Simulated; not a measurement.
Reactions of `S[SiH2][SiH2][GeH3]`.

Calculated with an electronic-structure code (gas phase, PBE0-D4/def2-TZVP geometries, no zero-point term in ΔE). CCSD(T)/CBS is the MP2 limit (def2-TZVPP, def2-QZVPP) plus CCSD(T) − MP2 in def2-TZVPP, frozen cores. This one scheme is used for every species. Functionals use def2-TZVPP. Elements past krypton have def2 core potentials. For Ge, Te outer-core shells are correlated without core-valence functions, which leaves a few kJ/mol of doubt a bond. Scalar relativity is left out up to krypton. Each species was taken in one conformer, which may not be the lowest.

```
                                                                   reaction  ωB97M-V (kcal/mol)  PBE-D4 (kcal/mol)  CCSD(T)/CBS(def2) (kcal/mol)
`S[SiH2][SiH2][GeH3]` + `C#CB(Cl)Cl` → `ClB(Cl)[SiH2][GeH3]` + `C#C[SiH2]S`                 5.8                8.6                           5.5
                  `S[SiH2][SiH2][GeH3]` + `CCl` → `S[SiH2][SiH2]CCl` + GeH₄                 8.0               10.3                           9.1
                  `S[SiH2][SiH2][GeH3]` + H₂O → `O[SiH2][SiH2][GeH3]` + H₂S                -5.6               -2.4                          -4.3
             `S[SiH2][SiH2][GeH3]` + H₂Te → `S[SiH2][TeH]` + `[SiH3][GeH3]`               -12.8              -10.6                         -13.0
      `S[SiH2][SiH2][GeH3]` + `OC1=NC1` → `O[SiH2][SiH2][GeH3]` + `SC1=NC1`                -7.9               -5.9                          -9.3
                   `S[SiH2][SiH2][GeH3]` + CH₃SH → `CS[SiH2][SiH2]S` + GeH₄                -9.4               -8.7                          -8.8
 `S[SiH2][SiH2][GeH3]` + digermane → `[GeH3][SiH2][GeH2][GeH3]` + `[SiH3]S`                -4.9               -3.2                          -4.9
                  `S[SiH2][SiH2][GeH3]` + H–F → `F[SiH2][GeH3]` + `[SiH3]S`               -27.6              -20.7                         -25.2
              `S[SiH2][SiH2][GeH3]` + `C=N` → `C=N[SiH2]S` + `[SiH3][GeH3]`                -8.9               -4.1                          -7.4
              `S[SiH2][SiH2][GeH3]` + `OCO` → `OCO[SiH2]S` + `[SiH3][GeH3]`               -22.9              -16.2                         -21.2
```

Largest T1 diagnostic: 0.013, for `C#CB(Cl)Cl`.

Wall-clock times of runs on species here (2 to 14 atoms): PBE-D4/def2-TZVPP single point (26 runs), 0.2 to 7 s each on 2 to 4 threads, plus one NVIDIA H100 GPU for 2 of the runs; wB97M-V/def2-TZVPP single point (26 runs), 0.55 to 33 s each on 2 to 4 threads, plus one NVIDIA H100 GPU for 2 of the runs; CCSD(T)/def2-TZVPP single point (26 runs), 0.25 s to 15 min each on 2 to 4 threads, plus one NVIDIA H100 GPU for 3 of the runs; PBE0-D4/def2-TZVP vibrational analysis (19 runs), 0.8 s to 5.2 min each on 2 to 4 threads, plus one NVIDIA H100 GPU for one of the runs. They ran on various AMD EPYC, Arm Neoverse and Intel Xeon processors (where recorded). Some hosts and some GPUs were shared, and the program was a development build.
